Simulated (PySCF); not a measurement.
# Correlation energy of Bi (bismuth, neutral)

[Xe] 4f14 5d10 6s2 6p2 6d1, one real determinant (an excited configuration). Computed with PySCF 2.14 in aug-cc-pwCVTZ-PP with ECP60MDF (8s7p6d4f1g, 96 functions), with scalar relativity through the core potential. Frozen: 5s2 5p6 5d10; 5 electrons correlated.

```tsv
level	correlation energy (mhartree)
CCSD	-63.46
(T)	-2.66
CCSD(T)	-66.12
```

Diagnostics: T1 = 0.021, D1 = 0.0626, largest double amplitude 0.155.

Problem. Is a single reference adequate?

Solution. Not fully. The real determinant used has ⟨L²⟩ near 8 against 12 for a pure F term, so it mixes terms. Spin-orbit coupling is strong in this species (close to jj coupling), so the high-spin LS determinant is a model state, not a physical level. The outer electron is Rydberg-like, and this basis confines it to a smaller radius and binds it less than a complete one would. A double-excitation amplitude exceeds 0.15, a sign of near-degeneracy.

The reference is one real determinant that mixes LS terms of this configuration.

Spin-orbit coupling is strong in this species, so the high-spin LS determinant is a model state.
